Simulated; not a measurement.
# Which is lower?

The two ends of one reaction step of CH₅AlBrF, closed shell (PBE0-D4/def2-TZVP).

A:

```xyz
9
angstrom
Al -0.5417 0.5735 0.3030
H -0.0807 0.7140 -1.9958
C 0.3280 -1.1199 0.6127
F -2.0641 0.6493 -0.3269
H 0.5347 1.0584 -1.7292
Br 0.3117 2.5133 1.0768
H 1.4102 -1.0369 0.4861
H 0.1479 -1.4595 1.6371
H -0.0461 -1.8920 -0.0637
```

B:

| atom | x (Å) | y (Å) | z (Å) |
| --- | --- | --- | --- |
| Al1 | -0.4020 | -0.0196 | -0.7329 |
| H2 | -0.0378 | -0.0788 | -2.2715 |
| C3 | 0.2413 | -1.2675 | 0.6104 |
| F4 | -1.7379 | 0.9168 | -0.3537 |
| H5 | -0.2576 | 2.7539 | 0.1465 |
| Br6 | 1.0811 | 2.2935 | -0.0392 |
| H7 | 1.3127 | -1.4596 | 0.4983 |
| H8 | 0.0662 | -0.9053 | 1.6266 |
| H9 | -0.2661 | -2.2335 | 0.5155 |

Program: an electronic-structure code. Basis: def2-TZVPP. Cores are frozen in the correlated methods. Filled d shells of the heavier atoms are correlated. The def2 sets are not built for correlating such inner shells, so the correlated values are less sure here. B3LYP uses VWN-RPA correlation.

Which structure is lower at CCSD(T), and by how much? (To be estimated.)

The calculation gives: A, by 29.86 kcal/mol (electronic energy, against the other). By their contacts, A is a complex of CH₃AlBrF ([CH3][Al]([F])[Br]) + H₂ and B is CH₅AlBrF ([CH3][AlH]([F])[BrH]).

All methods give the same order:

```
      method  E(B) − E(A) (kcal/mol)
       SPW92                   27.43
      PBE-D4                   29.49
     BLYP-D4                   29.55
   r2SCAN-D4                   31.48
      B97M-V                   27.42
     PBE0-D4                   30.19
    B3LYP-D4                   30.04
  r2SCAN0-D4                   31.67
    BHLYP-D4                   30.69
CAM-B3LYP-D4                   29.32
     wB97X-V                   29.71
     wB97M-V                   30.06
      B2PLYP                   30.67
    PBE-QIDH                   31.21
  RPA on PBE                   27.76
          HF                   31.48
         MP2                   31.84
        CCSD                   29.71
     CCSD(T)                   29.86
```

No T1 diagnostic of these runs exceeds 0.009.

Labels in which every atom is bracketed show which atoms are joined, not bond orders.

For scale, one of the runs: CCSD(T)/def2-TZVPP, 222 basis functions, launched by `dft run in.yaml --threads 4 --pin off --events-out ev --progress --plain --max-ram 9574MiB`. Time: 2 min of wall clock on 4 CPU threads of an Arm Neoverse V2; the host was shared. Peak host memory: 3.5 GiB.
